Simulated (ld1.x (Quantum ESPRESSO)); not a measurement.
## Pseudopotential generation for americium (Am): TM, PBEsol, scalar-relativistic.

Am, norm-conserving Troullier–Martins (Kleinman–Bylander form), made with ld1.x (Quantum ESPRESSO) 7.5 (PBEsol, scalar-relativistic). Core [Xe] 4f14 5d10 5f6, reference 6s2 6p6 6d0 7s0 7p0 (charge +3). Waves: 6s (bound): rc 2.15 bohr; 6d (bound, empty): rc 3.20 bohr; 6p (bound): rc 2.75 bohr. Local part: the p channel. Core correction: Bessel-smoothed model core inside 2.25 bohr.

Poles of the logarithmic derivatives, all-electron (AE) and pseudo (PS). s: poles at -5.7, -0.6, 4.9 (AE) and -5.7, -1.8, 1.5 (PS) Ry. p: poles at -3.5, 0.7 (AE) and -3.5, 0.2, 4.9 (PS) Ry. d: poles at -1.3, 2.8 (AE) and -1.3, 2.3 (PS) Ry. Test radius 3.50 bohr.

* Cutoffs needed: 30 Ry and 40 Ry (the cutoffs (Ry, on a coarse ladder) from which the occupation-weighted sum of valence levels, in a spherical-Bessel basis at the reference potential, stays within 10 and 1 mRy of its value at 400 Ry)
* Ghost test: ghost state, extra bound levels that the all-electron valence spectrum of the same l lacks: p at -17.0 eV; a true bound ghost makes a file unfit for plane-wave use (spherical-Bessel basis up to 400 Ry, 20 bohr box)
* Configuration tests: 1 of 7 tests not solved or not reliable; not counted: 6s2 6p6 6d1 7s1 7p1 (solver errors, printed error +1.6 eV)

Cost: the calculation behind this took 3.3 s of wall time on one thread (processor not recorded).
